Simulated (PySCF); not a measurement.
C3H6O2Si.
SMILES with atom numbers: `[O:1]=[C:2]1[O:3][CH2:4][CH2:5][SiH2:6]1` (hydrogens: H7, H8 on C4; H9, H10 on C5; H11, H12 on Si6)

Level of theory: PBE0-D3(BJ)/def2-SVP geometry optimisation, gas phase in PySCF 2.14.0.

Problem. Give the optimised bond lengths and angles.

Solution. 
```tsv
bond	length (pm)	order
O1=C2	119.6	double
C2–O3	135.9	single
O3–C4	142.6	single
C4–C5	153.3	single
C5–Si6	188.2	single
C2–Si6	193.6	single
C4–H7, C4–H8	110.2	single
C5–H9, C5–H10	110.1	single
Si6–H11, Si6–H12	148.9	single
```

Bonds in one row agree within 1 pm and their mean is given. Orders are formal, as drawn. A selection of angles:
```tsv
angle	degrees
O1–C2–O3	121.1
O1–C2–Si6	131.0
O3–C2–Si6	107.9
C2–O3–C4	116.7
O3–C4–C5	111.9
O3–C4–H7	108.5
O3–C4–H8	106.0
C5–C4–H7	110.4
C5–C4–H8	112.3
H7–C4–H8	107.4
C4–C5–Si6	102.0
C4–C5–H9	110.3
C4–C5–H10	111.4
Si6–C5–H9	108.4
Si6–C5–H10	116.7
H9–C5–H10	107.9
C5–Si6–H11	116.3
C5–Si6–H12	114.3
C2–Si6–C5	90.2
C2–Si6–H11	112.5
C2–Si6–H12	111.0
H11–Si6–H12	110.9
```

Dihedral angles: O1–C2–O3–C4 174° (antiperiplanar); C2–O3–C4–C5 31° (synclinal); O3–C4–C5–Si6 -36° (synclinal); C4–C5–Si6–C2 25° (synperiplanar); O1–C2–Si6–C5 166° (antiperiplanar). The mirror-image conformer, all signs reversed, is as good.

Si6 (SiH2 silicon) has angles from 90.2° to 116.3°. The 2 C–Si bonds span 1.882 Å (C5–Si6, drawn single) to 1.936 Å (C2–Si6, drawn single), a spread of 0.054 Å. The 5-membered ring C2–O3–C4–C5–Si6 has internal angles of 90.2° to 116.7°; it is puckered, 0.15 Å rms from its mean plane, widest ring torsion 36°. The 3 C–O bonds span 1.196 Å (O1=C2, drawn double) to 1.426 Å (O3–C4, drawn single), a spread of 0.230 Å.

Point group: C1 (no symmetry element, even within 0.4 Å). No frequency check. One conformer, not necessarily the lowest.

The run took 68 s wall on one thread, Arm Neoverse V1 (aarch64), shared host with 32 logical CPUs at a one-minute load of 29, and the process peaked at 0.51 GiB of memory. That covers the optimisation of the geometry.
